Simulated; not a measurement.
Kinetic energies: the exact non-interacting value of the Kohn-Sham orbitals and orbital-free approximations, as 100 (|E| - |E exact|)/|E exact|, negative where the magnitude is too small. Species: Rf2+ [Rn] 5f14 7s2; He [He]; S4+ [Ne] 3s2; B4+ 1s1. All-electron calculation, non-relativistic Kohn-Sham, exchange-only B88, spin-polarised, spherical densities, point nucleus. Program: a radial shooting solver on a logarithmic mesh with Libxc functionals. Every spin shell is full or empty, so the densities are truly spherical. Functionals are evaluated on that one density, not self-consistently.

functional          Rf2+       He      S4+      B4+
exact (hartree)  34336.1  2.86338  393.371  12.4869
Thomas-Fermi       -4.23   -11.44    -7.33    -8.37
von Weizsacker    -67.60    0.00   -38.35    0.00
TF + vW           +28.17   +88.56   +54.31   +91.63
TF + vW/9          -0.63    -0.33    -0.48    +2.74
TF + vW/5          +2.25    +8.56    +4.99   +11.63
LC94               +0.04    -0.63    +0.20    +2.24
APBEK              +0.06    -0.69    +0.32    +2.08
revAPBEK           +0.18    +0.20    +0.69    +2.97
Perdew 92          -0.62    -0.31    -0.47    +2.76
Thakkar            -0.84    -0.31    0.00    +2.43
Pearson            -0.76    -5.09    -1.58    -2.34
LKT               +14.43   +58.61   +31.25   +62.57
PG1               +11.22   +50.90   +25.36   +55.25
DePristo-Kress     -0.19    -0.61    +0.08    +2.90
Ernzerhof          -0.45    +2.86    +0.17    +6.65

Time and hardware: 4 timed runs behind this took 0.08 to 0.58 s of wall time each, on one thread (processor not recorded).
